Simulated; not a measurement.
Reactions of CH6FNSi2, SMILES `F[SiH]1NC1[SiH3]`.

Isolated molecules relaxed with PBE0-D4/def2-TZVP; ΔE leaves out vibrations. CBS: MP2 limit from def2 TZ/QZ plus the TZ coupled-cluster correction, frozen cores. This one scheme is used for every species. DFT in def2-TZVPP. For Br, Ge outer-core shells are correlated without core-valence functions, which leaves a few kJ/mol of doubt a bond. Scalar relativity is left out up to krypton. Each species was taken in one conformer, which may not be the lowest. Close contacts that the SMILES don't draw, and that count in the energies: H···Si 1.63 Å in `N[Si@@H]1[SiH2][C@H]1F`.

```tsv
reaction	PBE0-D4 (kJ/mol)	CCSD(T)/CBS(def2) (kJ/mol)
`F[Si@H]1N[C@@H]1[SiH3]` + H₂ → `F[SiH]1CN1` + SiH₄	-16	-14
`F[Si@H]1N[C@@H]1[SiH3]` → `CN1[SiH2][SiH]1F`	-79	-71
`F[Si@H]1N[C@@H]1[SiH3]` + CH₄ → `C[C@@H]1N[Si@@H]1F` + SiH₄	42	43
`F[Si@H]1N[C@@H]1[SiH3]` + `COB(S)OC` → `COB(S)O[SiH3]` + `C[C@@H]1N[Si@@H]1F`	-137	-144
`F[Si@H]1N[C@@H]1[SiH3]` + HCl → `[SiH3][C@@H]1N[Si@H]1Cl` + H–F	32	37
`F[Si@H]1N[C@@H]1[SiH3]` → `N[Si@@H]1[SiH2][C@H]1F`	186	209
`F[Si@H]1N[C@@H]1[SiH3]` + H₂ → `[SiH3]C1N[SiH2]1` + H–F	110	116
`F[Si@H]1N[C@@H]1[SiH3]` + HBr → `[SiH3]Br` + `F[SiH]1CN1`	-85	-86
`F[Si@H]1N[C@@H]1[SiH3]` + `FCOCF` → `FCOC(F)[SiH3]` + `F[SiH]1CN1`	35	35
`F[Si@H]1N[C@@H]1[SiH3]` + `Cl[SiH2][O][GeH2][Cl]` → `[SiH3][C@@H]1N[Si@H]1Cl` + `F[SiH2][O][GeH2][Cl]`	-3	-5
```

Largest T1 diagnostic: 0.014, for `N[Si@@H]1[SiH2][C@H]1F`.

Wall-clock times of runs on species here (2 to 13 atoms): PBE0-D4/def2-TZVPP single point (20 runs), 0.05 to 6 s each on 2 to 4 threads, plus one NVIDIA H100 GPU for 2 of the runs; CCSD(T)/def2-TZVPP single point (20 runs), 0.1 s to 8.3 min each on 2 to 4 threads, plus one NVIDIA H100 GPU for 2 of the runs. They ran on various AMD EPYC, Arm Neoverse and Intel Xeon processors (where recorded). Some hosts and some GPUs were shared, so the times are rough. The program was a development build.
